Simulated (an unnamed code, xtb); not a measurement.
One start, two levels: [C2H7OSi]− (intended: bonds 6 C–H, 2 C–Si, 1 H–Si, 1 O–Si), every atom displaced at random, sigma 0.30 A.

```xyz
11

C      0.5827    -0.8721     1.1302
Si    -0.7527     0.3722     0.4242
C     -0.1033     0.9825    -0.9890
O     -1.3313     0.5806     1.4129
H      1.7887    -1.0006     0.2679
H      0.5974    -0.9480     2.0431
H      0.1558    -1.8392     0.5558
H     -2.1612    -0.9734    -0.6401
H      1.3451     1.6532    -0.6594
H     -0.4429     1.6286    -1.5322
H      0.3216     0.4163    -2.0131
```
Charge -1, spin multiplicity 1.

With GFN2-xTB (xtb) the first stationary point (minimum) lies 457.7 kcal/mol below the start; the intended bonds are there; point group Cs.

Problem. What does PBE0/def2-TZVPD, restricted in the unnamed code give from the same start?

Solution. The same connectivity: the first stationary point (minimum) lies 377.4 kcal/mol below the start; the intended bonds are there; point group Cs.
Bonds (Å): C1–Si2 1.914, C1–H5 1.097, C1–H6 1.096, C1–H7 1.095, Si2–C3 1.914, Si2–O4 1.564, Si2–H8 1.536, C3–H9 1.096, C3–H10 1.095, C3–H11 1.097; angles (°): Si2–C1–H5 112.1, Si2–C1–H6 110.5, Si2–C1–H7 110.1, H5–C1–H6 108.3, H5–C1–H7 108.1, H6–C1–H7 107.6, C1–Si2–C3 103.7, C1–Si2–O4 115.6, C1–Si2–H8 101.9, C3–Si2–O4 115.6, C3–Si2–H8 101.9, O4–Si2–H8 116.0, Si2–C3–H9 110.5, Si2–C3–H10 110.1 (the first ones only).  Bonds are judged by distance (1.2 times the sum of covalent radii, 1.32 for bridging hydrogen, 1.5 where pieces are held stiffly; atoms across a flat four-ring of two O, N, S or halogen bridges, and doubly bridged s-block atoms, are not joined).
